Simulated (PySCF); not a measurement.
F (SMILES [F-]), charge -1, singlet (in this run its highest filled SCF level lies above zero, so its values depend strongly on the basis, on diffuse functions most of all); B3LYP/aug-cc-pVDZ, TDA (PySCF).

Starting point, a job that works:

Input for PySCF:
```python
from pyscf import gto, scf, dft, tdscf

mol = gto.Mole()
mol.atom = '''
    F     0.000000    0.000000    0.000000
'''
mol.basis = 'aug-cc-pvdz'
mol.charge = -1
mol.spin = 0
mol.verbose = 4
mol.build()

mf = dft.RKS(mol)
mf.xc = 'b3lyp'
mf.kernel()
td = mf.TDA()
td.nstates = 5
td.kernel()
td.analyze()
```

It converges to -99.87037 Eh.

Edit:
```diff
 mf.kernel()
-td = mf.TDA()
+td = mf.TDDFT_TDA()
 td.nstates = 5
```

**Question.** Predict the outcome of the edited job.

**Answer.** The class name is misspelt. The run stops with an error: `AttributeError: 'RKS' object has no attribute 'TDDFT_TDA'`.

Edit:
```diff
 td.nstates = 5
+td.analyze()
 td.kernel()
-td.analyze()
```

**Question.** What happens when this is run?

**Answer.** td.analyze() was called ahead of td.kernel(). The run stops with an error: `TypeError: unsupported operand type(s) for *: 'NoneType' and 'float'`.
